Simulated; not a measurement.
Ideal-gas functions of CH₅NSZn (`C[S][Zn][NH2]`) at 400 K and 1 bar, from a frequency run at PBE0-D4/def2-TZVP.

Molar mass 128.52 g/mol, point group Cs (symmetry number 1), electronic degeneracy 1, moments of inertia 36.757, 274.269, 305.119 u Å². Harmonic wavenumbers (cm⁻¹, unscaled): 95, 96, 136, 146, 196, 365, 401, 681, 721, 738, 963, 980, 1349, 1475, 1477, 1559, 3067, 3154, 3159, 3572, 3666.

Use S(trans) = R[1.5 ln M + 2.5 ln T − 1.1517]; rotational temperatures θ = 24.2544 K / I; S(rot) = R[ln(√π/σ · √(T³/θAθBθC)) + 1.5]; for each mode x = 1.438777 ν̃/T, S = R[x/(eˣ − 1) − ln(1 − e⁻ˣ)] and H = RT x/(eˣ − 1); 1 cm⁻¹ = 0.0119627 kJ/mol; R = 8.31446 J/(mol·K).

Problem. By hand: the entropy, in J/(mol·K).

Solution. Translation 175.5. Rotation: θ = 0.6599, 0.0884, 0.0795 K, giving 114.3. Vibration, mode by mode: 17.28, 17.20, 14.34, 13.76, 11.39, 6.62, 5.95, 2.68, 2.39, 2.28, 1.20, 1.14, 0.38, 0.26, 0.26, 0.20, 0.00, 0.00, 0.00, 0.00, 0.00, in all 97.3. Electronic 0.0. Sum 387.1 J/(mol·K).

Problem. By hand: H − E and G − E in kJ/mol, counted from the electronic energy.

Solution. Zero-point energy ½ × 27996 × 0.0119627 = 167.5; thermal vibration 19.3; translation, rotation and pV give 4 RT = 13.3. H − E = 200.1 kJ/mol, and G − E = 200.1 − 400 × 387.1/1000 = 45.3 kJ/mol.

Vibration gives 25 % of the entropy, 62.6 J/(mol·K) of it from the modes under 150 cm⁻¹: soft modes count most, and the harmonic formula is weakest for them. The sum counts one conformer and one mirror image; others add a mixing term.

Wall-clock times of runs on this molecule (9 atoms): PBE0-D4/def2-TZVP relaxation, 47 s; PBE0-D4/def2-TZVP vibrational analysis, 2 min. They ran on 4 threads of Arm Neoverse V1. The hosts were shared, and the program was a development build.
